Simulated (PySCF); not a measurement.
The PySCF input:
```python
from pyscf import gto, scf

mol = gto.M(
    atom='''
O    -0.00000000   -0.00000000   -0.60491107
O     0.00000000    0.00000000    1.57276878
''',
    basis='def2-svp',
    spin=2,
    verbose=4,
)

mf = scf.UHF(mol)
mf.kernel()
mo_i, mo_e, stable_i, stable_e = mf.stability(internal=True, external=True, return_status=True, nroots=6, tol=1e-6)
print('internally stable:', stable_i, ' externally stable:', stable_e)
if not stable_i:
    umf = mf.copy()
    umf.scf_summary = {}
    umf.kernel(umf.make_rdm1(mo_i, mf.mo_occ))
```

### Question
What does the first SCF of this run, before the stability analysis, give for the <S^2>, total energy, nuclear repulsion energy, Mulliken (on the basis functions themselves) charges in atom order, dipole moment?

### Answer

```json
{
 "<S^2>": "2.046",
 "total_energy": "-149.0701 Eh",
 "nuclear_repulsion_energy": "15.5520 Eh",
 "Mulliken (on the basis functions themselves) charges in atom order": "O1 0.00, O2 0.00",
 "dipole_moment": "0.00 D"
}
```

These values belong to the first SCF solution for this stretched O2 molecule, which is internally unstable and not the lowest: following the instability, the same run converges on a UHF state at -149.2349 Eh with <S^2> = 2.974.
